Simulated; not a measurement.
**Molecular dynamics of C₂H₁₁NSi**

input.yaml

```yaml
crystal:
  periodic: [false, false, false]
  atoms:
    - { symbol: Si, position_ang: [-0.9199, -0.0311, 1.0724] }
    - { symbol: "N", position_ang: [-0.1341, -0.5855, -0.8241] }
    - { symbol: C, position_ang: [-0.3572, 0.1232, -2.0644] }
    - { symbol: H, position_ang: [-1.5331, 1.0988, 0.3836] }
    - { symbol: H, position_ang: [-1.4141, -1.4006, 1.1592] }
    - { symbol: H, position_ang: [-1.1075, 0.3882, 2.4937] }
    - { symbol: H, position_ang: [0.7944, -0.1655, 0.0455] }
    - { symbol: C, position_ang: [1.2263, 0.2276, 1.3174] }
    - { symbol: H, position_ang: [-0.0286, -1.5794, -0.9949] }
    - { symbol: H, position_ang: [-1.1058, -0.3765, -2.6896] }
    - { symbol: H, position_ang: [-0.7239, 1.1256, -1.835] }
    - { symbol: H, position_ang: [0.5631, 0.2235, -2.6561] }
    - { symbol: H, position_ang: [1.3617, -0.4467, 2.1546] }
    - { symbol: H, position_ang: [1.2141, 1.2455, 1.6906] }
    - { symbol: H, position_ang: [2.1647, 0.1529, 0.7468] }
magnetization:
  spin_polarized: true
basis:
  gaussian: { orbitals: STO-3G }
hamiltonian:
  xc: pbe0
  dispersion: d4
md:
  timestep: 0.5
  n_steps: 150
  ensemble: nve
  temperature: 100.0
  initial_velocities: maxwell_boltzmann
  seed: 949679
```

Run as:

```bash
$ dft run input.yaml --threads 1 --pin off --max-ram 2048MiB --backend cpu --events-out ev --progress --plain --runs-dir out
```

It starts from a rough guess of a transition structure, not a stationary point.

Output, in part (step lines, the closing report, with atoms numbered from 0):

```
md step     0: t =     0.00 fs  T =   100.0 K  F+E_penalty+E_count = -11473.35865509 eV  E_kin = 0.168038 eV  conserved = -11473.19061709 eV  (23 SCF iters)
md step     1: t =     0.50 fs  T =   113.2 K  F+E_penalty+E_count = -11473.38124860 eV  E_kin = 0.190237 eV  conserved = -11473.19101146 eV  (22 SCF iters)
md step     2: t =     1.00 fs  T =   156.5 K  F+E_penalty+E_count = -11473.45444015 eV  E_kin = 0.262981 eV  conserved = -11473.19145933 eV  (23 SCF iters)
md step     3: t =     1.50 fs  T =   225.7 K  F+E_penalty+E_count = -11473.57112867 eV  E_kin = 0.379293 eV  conserved = -11473.19183542 eV  (26 SCF iters)
md step     4: t =     2.00 fs  T =   317.1 K  F+E_penalty+E_count = -11473.72518368 eV  E_kin = 0.532864 eV  conserved = -11473.19231934 eV  (26 SCF iters)
[... lines left out ...]
Total energy: -11475.77089223 eV, -421.7268017327 hartree
Atom 0 at    -0.800250     0.143915     1.686066 Å, force    -2.532586     0.282325    -1.385014 eV/Å
Atom 1 at     0.313745    -1.122302    -2.274919 Å, force    -1.883661     1.135030    -6.153075 eV/Å
Atom 2 at    -0.554860     0.127650    -2.663113 Å, force     1.988256     0.150536    -0.483193 eV/Å
Atom 3 at    -1.112270     0.974678     0.522522 Å, force     0.086416     0.139087     0.641950 eV/Å
Atom 4 at    -0.861324    -1.156656     1.050510 Å, force    -0.038784    -0.193501     0.617146 eV/Å
Atom 5 at    -1.821658     0.353201     2.722867 Å, force     0.420711    -0.299882    -0.520799 eV/Å
Atom 6 at    -0.340055    -1.818816    -2.808153 Å, force     1.513166    -0.069567     0.828264 eV/Å
Atom 7 at     0.863315     0.461894     2.289269 Å, force     1.108793    -0.263537     0.797198 eV/Å
Atom 8 at    -0.021991    -1.238831    -1.366984 Å, force    -1.488936    -1.115912     5.042019 eV/Å
Atom 9 at    -1.667708     0.062653    -2.697063 Å, force     0.548369    -0.640420    -0.088939 eV/Å
Atom 10 at    -0.313070     0.882340    -1.921305 Å, force     0.075863     0.678372     0.296537 eV/Å
Atom 11 at    -0.139008     0.476081    -3.643771 Å, force    -0.759135    -0.134153     0.583975 eV/Å
Atom 12 at     1.050060    -0.227437     3.126164 Å, force     0.396335     0.071290    -0.338075 eV/Å
Atom 13 at     1.014063     1.472916     2.688990 Å, force     0.133051    -0.112676    -0.482002 eV/Å
Atom 14 at     1.521562     0.223900     1.440542 Å, force     0.432143     0.373006     0.644006 eV/Å
Dipole moment:    -0.329226    -0.013950     0.173423 e Å
```

The steps, from the saved trajectory:

```csv
time (fs),T (K),potential energy less start (eV),conserved less start (meV/atom)
0.0,100,0.000,0.00
2.5,426,-0.550,-0.19
5.0,497,-0.673,-0.35
7.5,962,-1.467,-1.30
10.0,595,-0.832,-0.03
12.5,1033,-1.577,-0.62
15.0,783,-1.136,0.78
17.5,1210,-1.875,-0.63
20.0,925,-1.388,-0.10
22.5,1308,-2.043,-0.87
25.0,1188,-1.831,-0.18
27.5,1317,-2.052,-0.44
30.0,1094,-1.672,-0.06
32.5,1332,-2.084,-0.95
35.0,1268,-1.974,-0.76
37.5,1403,-2.199,-0.64
40.0,1329,-2.067,-0.11
42.5,1543,-2.435,-0.74
45.0,1255,-1.944,-0.19
47.5,1274,-1.982,-0.61
50.0,1013,-1.535,-0.07
52.5,1350,-2.108,-0.51
55.0,1341,-2.082,0.20
57.5,1582,-2.498,-0.52
60.0,1374,-2.144,-0.18
62.5,1588,-2.517,-1.13
65.0,1348,-2.106,-0.67
67.5,1278,-1.982,-0.17
70.0,1245,-1.926,-0.15
72.5,1539,-2.435,-1.20
75.0,1526,-2.412,-1.07
```

The run went to its last step. The conserved energy stayed within 1.6 meV per atom of its start (net change -1.1 meV per atom), so there is no drift, though single steps change it by up to 20 meV in the whole system, a sign of fast motions only just resolved. The system heated up, since it started high on the potential surface and ran downhill. A run of 0.075 ps of so small a system gives no equilibrium averages. The orbitals stay closed-shell, which can raise the energy where a bond breaks towards radicals; this wasn't checked here. Limits of this set-up: minimal basis.

The step under study would form Si1–C8, N2–H7 and break Si1–N2, H7–C8. These pairs go: Si1–C8 2.18 → 1.80 Å, N2–H7 1.34 → 1.09 Å, Si1–N2 2.13 → 4.31 Å, H7–C8 1.40 → 5.71 Å. In the last frame they stand as after the step (other bonds may differ from the relaxed reactants and products). It ends as CH5N + CH6Si. Pairs count as bonded within 1.25 times the sum of covalent radii (0.12 Å more for H–H).

Last frame:

```xyz
15
Properties=species:S:1:pos:R:3
Si -0.800 0.144 1.686
N 0.314 -1.122 -2.275
C -0.555 0.128 -2.663
H -1.112 0.975 0.522
H -0.861 -1.157 1.050
H -1.822 0.353 2.723
H -0.340 -1.819 -2.808
C 0.863 0.462 2.289
H -0.022 -1.239 -1.367
H -1.668 0.063 -2.697
H -0.313 0.882 -1.921
H -0.139 0.476 -3.644
H 1.050 -0.227 3.126
H 1.014 1.473 2.689
H 1.522 0.224 1.440
```

Run time: 9.5 min on 1 thread of Arm Neoverse V1 (shared host), peak memory 0.13 GiB.
